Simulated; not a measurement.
The geometry has D5h symmetry (within 0.05 Å) and had no frequency check at the DFT level, so a distortion to lower symmetry isn't ruled out.

B3LYP has the VWN-RPA correlation part, as in Gaussian. 

Species: C70 fullerene (D5h) (charge 0, multiplicity 1).

The numbers are results of B3LYP-D3(BJ)/def2-SVP // GFN2-xTB run with an electronic-structure code, not measurements.

Input:
```yaml
crystal:
  periodic: [false, false, false]
  atoms:
    - { symbol: C, position_ang: [-3.946925, -0.038525, 1.224734] }
    - { symbol: C, position_ang: [-3.946655, 1.153798, 0.415111] }
    - { symbol: C, position_ang: [-3.946473, 0.752244, -0.969057] }
    - { symbol: C, position_ang: [-3.200277, 1.471131, -1.895081] }
    - { symbol: C, position_ang: [-2.425505, 2.607843, -1.476244] }
    - { symbol: C, position_ang: [-2.425685, 2.992845, -0.14915] }
    - { symbol: C, position_ang: [-3.200624, 2.256716, 0.812814] }
    - { symbol: C, position_ang: [-2.426128, 2.209691, 2.023485] }
    - { symbol: C, position_ang: [-2.426377, 1.066514, 2.799728] }
    - { symbol: C, position_ang: [-3.201151, -0.075899, 2.396736] }
    - { symbol: C, position_ang: [-2.426635, -1.241793, 2.726295] }
    - { symbol: C, position_ang: [-1.196178, -0.818309, 3.340922] }
    - { symbol: C, position_ang: [-1.196015, 0.604545, 3.386195] }
    - { symbol: C, position_ang: [-0.000357, 1.345527, 3.273038] }
    - { symbol: C, position_ang: [1.195085, 0.604271, 3.386583] }
    - { symbol: C, position_ang: [2.425737, 1.065944, 2.800513] }
    - { symbol: C, position_ang: [2.425991, 2.209121, 2.024262] }
    - { symbol: C, position_ang: [3.20089, 2.25596, 0.813832] }
    - { symbol: C, position_ang: [3.946789, 1.152879, 0.416362] }
    - { symbol: C, position_ang: [3.946534, -0.039451, 1.225995] }
    - { symbol: C, position_ang: [3.946525, -1.177898, 0.342212] }
    - { symbol: C, position_ang: [3.946801, -0.689174, -1.013631] }
    - { symbol: C, position_ang: [3.946962, 0.751325, -0.967798] }
    - { symbol: C, position_ang: [3.201225, 1.470385, -1.894069] }
    - { symbol: C, position_ang: [2.426616, 0.782985, -2.891685] }
    - { symbol: C, position_ang: [2.426453, -0.598136, -2.935616] }
    - { symbol: C, position_ang: [3.200911, -1.347731, -1.983731] }
    - { symbol: C, position_ang: [2.426026, -2.508771, -1.638247] }
    - { symbol: C, position_ang: [2.425764, -2.97734, -0.338308] }
    - { symbol: C, position_ang: [3.200374, -2.30385, 0.668764] }
    - { symbol: C, position_ang: [2.425484, -2.333874, 1.879717] }
    - { symbol: C, position_ang: [1.19494, -3.03401, 1.621474] }
    - { symbol: C, position_ang: [-0.000673, -2.697053, 2.291096] }
    - { symbol: C, position_ang: [-1.196161, -3.033733, 1.62109] }
    - { symbol: C, position_ang: [-2.426629, -2.333307, 1.87895] }
    - { symbol: C, position_ang: [-3.201127, -2.303106, 0.667736] }
    - { symbol: C, position_ang: [-3.946914, -1.176984, 0.340948] }
    - { symbol: C, position_ang: [-3.946651, -0.688254, -1.014889] }
    - { symbol: C, position_ang: [-3.200599, -1.346993, -1.984748] }
    - { symbol: C, position_ang: [-2.426088, -2.508191, -1.639014] }
    - { symbol: C, position_ang: [-2.426346, -2.97677, -0.339078] }
    - { symbol: C, position_ang: [-1.195989, -3.430361, 0.253885] }
    - { symbol: C, position_ang: [-0.000329, -3.50444, -0.49201] }
    - { symbol: C, position_ang: [1.195113, -3.430645, 0.254256] }
    - { symbol: C, position_ang: [-0.000056, -3.012398, -1.857058] }
    - { symbol: C, position_ang: [1.195643, -2.479586, -2.384184] }
    - { symbol: C, position_ang: [1.195902, -1.301862, -3.183902] }
    - { symbol: C, position_ang: [0.000481, -0.615017, -3.484969] }
    - { symbol: C, position_ang: [-1.195191, -1.301579, -3.18428] }
    - { symbol: C, position_ang: [-1.195457, -2.479301, -2.384567] }
    - { symbol: C, position_ang: [-2.425663, -0.597567, -2.936389] }
    - { symbol: C, position_ang: [-2.425509, 0.783547, -2.892453] }
    - { symbol: C, position_ang: [-1.194877, 1.501622, -3.09509] }
    - { symbol: C, position_ang: [-1.194886, 2.626132, -2.222142] }
    - { symbol: C, position_ang: [0.00064, 3.124349, -1.661811] }
    - { symbol: C, position_ang: [1.196212, 2.625864, -2.221764] }
    - { symbol: C, position_ang: [2.426594, 2.60728, -1.47548] }
    - { symbol: C, position_ang: [2.426429, 2.992278, -0.14838] }
    - { symbol: C, position_ang: [1.195874, 3.407276, 0.471814] }
    - { symbol: C, position_ang: [0.000461, 3.528631, -0.268261] }
    - { symbol: C, position_ang: [-1.195224, 3.407552, 0.471438] }
    - { symbol: C, position_ang: [-1.195489, 2.924812, 1.81066] }
    - { symbol: C, position_ang: [-0.000091, 2.545954, 2.457917] }
    - { symbol: C, position_ang: [1.195607, 2.92453, 1.811046] }
    - { symbol: C, position_ang: [1.196218, 1.501341, -3.094722] }
    - { symbol: C, position_ang: [0.00065, 0.835281, -3.438825] }
    - { symbol: C, position_ang: [-0.000679, -1.550867, 3.180886] }
    - { symbol: C, position_ang: [1.194925, -0.818594, 3.341308] }
    - { symbol: C, position_ang: [2.425488, -1.242357, 2.727075] }
    - { symbol: C, position_ang: [3.200371, -0.076648, 2.397755] }
basis:
  gaussian: { orbitals: def2-svp }
hamiltonian:
  xc: b3lyp
  dispersion: d3bj
output:
  orbitals: { seedname: orb }
  forces: true
scf:
  lower_state_search: light
magnetization:
  spin_polarized: false
```

Output:

```
Functional definition: B3LYP
10245 factors; integrals over basis functions are off by at most 1.5e-3 eV
0.89 GiB of the device are held for the grids
47.57 GiB of device memory are held for the factors and their scratch space
mean field evaluation 1: about -72496.3842 eV, gradient 1.1e2 eV
mean field evaluation 2: about -72491.7414 eV, gradient 1.3e2 eV
mean field evaluation 4: about -72526.2981 eV, gradient 7.7e0 eV
mean field evaluation 8: about -72528.6196 eV, gradient 1.8e0 eV
mean field evaluation 16: about -72528.6263 eV, gradient 3.0e-3 eV
mean field -72528.62633358 eV, -2665.3778560906 hartree, gradient 2.5e-5 eV, S^2 0.000000; 0 other end points of the search recorded, 0 dependent functions left out
reference -72528.62675761 eV, -2665.3778716732 hartree; 210, 210 occupied and 770, 770 virtual orbitals, 10245 factors
Total energy: -72538.67111645 eV, -2665.7469950524 hartree
Atom 0 at    -3.946925    -0.038525     1.224734 Å, force    -0.293834    -0.008137     0.249205 eV/Å
Atom 1 at    -3.946655     1.153798     0.415111 Å, force    -0.294092     0.235171     0.084255 eV/Å
Atom 2 at    -3.946473     0.752244    -0.969057 Å, force    -0.294372     0.153316    -0.196844 eV/Å
Atom 3 at    -3.200277     1.471131    -1.895081 Å, force    -0.341878     0.132467    -0.170108 eV/Å
Atom 4 at    -2.425505     2.607843    -1.476244 Å, force    -0.181958     0.328254    -0.022689 eV/Å
Atom 5 at    -2.425685     2.992845    -0.149150 Å, force    -0.181393     0.289621    -0.156613 eV/Å
Atom 6 at    -3.200624     2.256716     0.812814 Å, force    -0.342199     0.202408     0.072668 eV/Å
Atom 7 at    -2.426128     2.209691     2.023485 Å, force    -0.181186     0.122981     0.305400 eV/Å
Atom 8 at    -2.426377     1.066514     2.799728 Å, force    -0.181273     0.238959     0.226519 eV/Å
Atom 9 at    -3.201151    -0.075899     2.396736 Å, force    -0.341384    -0.007243     0.215101 eV/Å
Atom 10 at    -2.426635    -1.241793     2.726295 Å, force    -0.181969    -0.252305     0.211342 eV/Å
Atom 11 at    -1.196178    -0.818309     3.340922 Å, force    -0.069690    -0.183059     0.343730 eV/Å
Atom 12 at    -1.196015     0.604545     3.386195 Å, force    -0.070076     0.160848     0.354708 eV/Å
Atom 13 at    -0.000357     1.345527     3.273038 Å, force    -0.000314    -0.102652     0.289871 eV/Å
Atom 14 at     1.195085     0.604271     3.386583 Å, force     0.069992     0.160395     0.354830 eV/Å
Atom 15 at     2.425737     1.065944     2.800513 Å, force     0.181360     0.239218     0.226319 eV/Å
Atom 16 at     2.425991     2.209121     2.024262 Å, force     0.181728     0.122648     0.305349 eV/Å
Atom 17 at     3.200890     2.255960     0.813832 Å, force     0.341902     0.202706     0.072831 eV/Å
Atom 18 at     3.946789     1.152879     0.416362 Å, force     0.294288     0.234750     0.084717 eV/Å
Atom 19 at     3.946534    -0.039451     1.225995 Å, force     0.293633    -0.007754     0.249204 eV/Å
Atom 20 at     3.946525    -1.177898     0.342212 Å, force     0.294944    -0.240333     0.069587 eV/Å
Atom 21 at     3.946801    -0.689174    -1.013631 Å, force     0.293936    -0.139961    -0.205977 eV/Å
Atom 22 at     3.946962     0.751325    -0.967798 Å, force     0.294206     0.153223    -0.197204 eV/Å
Atom 23 at     3.201225     1.470385    -1.894069 Å, force     0.342211     0.132315    -0.169743 eV/Å
Atom 24 at     2.426616     0.782985    -2.891685 Å, force     0.181328    -0.059930    -0.323732 eV/Å
Atom 25 at     2.426453    -0.598136    -2.935616 Å, force     0.181303     0.081101    -0.319242 eV/Å
Atom 26 at     3.200911    -1.347731    -1.983731 Å, force     0.341346    -0.121979    -0.177851 eV/Å
Atom 27 at     2.426026    -2.508771    -1.638247 Å, force     0.182020    -0.325944    -0.043448 eV/Å
Atom 28 at     2.425764    -2.977340    -0.338308 Å, force     0.181452    -0.279500    -0.174898 eV/Å
Atom 29 at     3.200374    -2.303850     0.668764 Å, force     0.342180    -0.206915     0.059741 eV/Å
Atom 30 at     2.425484    -2.333874     1.879717 Å, force     0.181418    -0.142195     0.297968 eV/Å
Atom 31 at     1.194940    -3.034010     1.621474 Å, force     0.069584    -0.286633     0.261143 eV/Å
Atom 32 at    -0.000673    -2.697053     2.291096 Å, force    -0.000261    -0.307598    -0.008865 eV/Å
Atom 33 at    -1.196161    -3.033733     1.621090 Å, force    -0.069640    -0.286338     0.261650 eV/Å
Atom 34 at    -2.426629    -2.333307     1.878950 Å, force    -0.181415    -0.142540     0.297365 eV/Å
Atom 35 at    -3.201127    -2.303106     0.667736 Å, force    -0.342123    -0.206781     0.060124 eV/Å
Atom 36 at    -3.946914    -1.176984     0.340948 Å, force    -0.295053    -0.239880     0.069704 eV/Å
Atom 37 at    -3.946651    -0.688254    -1.014889 Å, force    -0.293692    -0.140116    -0.206227 eV/Å
Atom 38 at    -3.200599    -1.346993    -1.984748 Å, force    -0.341425    -0.121294    -0.178128 eV/Å
Atom 39 at    -2.426088    -2.508191    -1.639014 Å, force    -0.181755    -0.326375    -0.043546 eV/Å
Atom 40 at    -2.426346    -2.976770    -0.339078 Å, force    -0.181481    -0.279480    -0.175047 eV/Å
Atom 41 at    -1.195989    -3.430361     0.253885 Å, force    -0.069502    -0.382052    -0.067871 eV/Å
Atom 42 at    -0.000329    -3.504440    -0.492010 Å, force    -0.000065    -0.255144     0.172318 eV/Å
Atom 43 at     1.195113    -3.430645     0.254256 Å, force     0.069394    -0.381995    -0.067374 eV/Å
Atom 44 at    -0.000056    -3.012398    -1.857058 Å, force     0.000112    -0.087943    -0.295477 eV/Å
Atom 45 at     1.195643    -2.479586    -2.384184 Å, force     0.069737    -0.338513    -0.192641 eV/Å
Atom 46 at     1.195902    -1.301862    -3.183902 Å, force     0.070246    -0.054437    -0.385624 eV/Å
Atom 47 at     0.000481    -0.615017    -3.484969 Å, force     0.000245    -0.240965    -0.189951 eV/Å
Atom 48 at    -1.195191    -1.301579    -3.184280 Å, force    -0.070332    -0.054442    -0.385685 eV/Å
Atom 49 at    -1.195457    -2.479301    -2.384567 Å, force    -0.070033    -0.338502    -0.192472 eV/Å
Atom 50 at    -2.425663    -0.597567    -2.936389 Å, force    -0.181095     0.080764    -0.319215 eV/Å
Atom 51 at    -2.425509     0.783547    -2.892453 Å, force    -0.181315    -0.059558    -0.323675 eV/Å
Atom 52 at    -1.194877     1.501622    -3.095090 Å, force    -0.070382     0.078310    -0.381082 eV/Å
Atom 53 at    -1.194886     2.626132    -2.222142 Å, force    -0.069702     0.349709    -0.170896 eV/Å
Atom 54 at     0.000640     3.124349    -1.661811 Å, force    -0.000403     0.105740    -0.288947 eV/Å
Atom 55 at     1.196212     2.625864    -2.221764 Å, force     0.070301     0.349198    -0.171290 eV/Å
Atom 56 at     2.426594     2.607280    -1.475480 Å, force     0.181820     0.328362    -0.022458 eV/Å
Atom 57 at     2.426429     2.992278    -0.148380 Å, force     0.181838     0.289382    -0.156627 eV/Å
Atom 58 at     1.195874     3.407276     0.471814 Å, force     0.070136     0.386830    -0.042578 eV/Å
Atom 59 at     0.000461     3.528631    -0.268261 Å, force    -0.000198     0.243831     0.187801 eV/Å
Atom 60 at    -1.195224     3.407552     0.471438 Å, force    -0.069835     0.386956    -0.042996 eV/Å
Atom 61 at    -1.195489     2.924812     1.810660 Å, force    -0.070692     0.269885     0.280061 eV/Å
Atom 62 at    -0.000091     2.545954     2.457917 Å, force     0.000152     0.306437     0.010367 eV/Å
Atom 63 at     1.195607     2.924530     1.811046 Å, force     0.070100     0.270139     0.279858 eV/Å
Atom 64 at     1.196218     1.501341    -3.094722 Å, force     0.070640     0.078747    -0.380723 eV/Å
Atom 65 at     0.000650     0.835281    -3.438825 Å, force    -0.000143     0.252659    -0.173012 eV/Å
Atom 66 at    -0.000679    -1.550867     3.180886 Å, force    -0.000424     0.083876     0.296689 eV/Å
Atom 67 at     1.194925    -0.818594     3.341308 Å, force     0.070128    -0.182657     0.343760 eV/Å
Atom 68 at     2.425488    -1.242357     2.727075 Å, force     0.181506    -0.252778     0.211233 eV/Å
Atom 69 at     3.200371    -0.076648     2.397755 Å, force     0.341397    -0.007274     0.215342 eV/Å
Dipole moment:    -0.000004    -0.000022    -0.000009 e Å
```
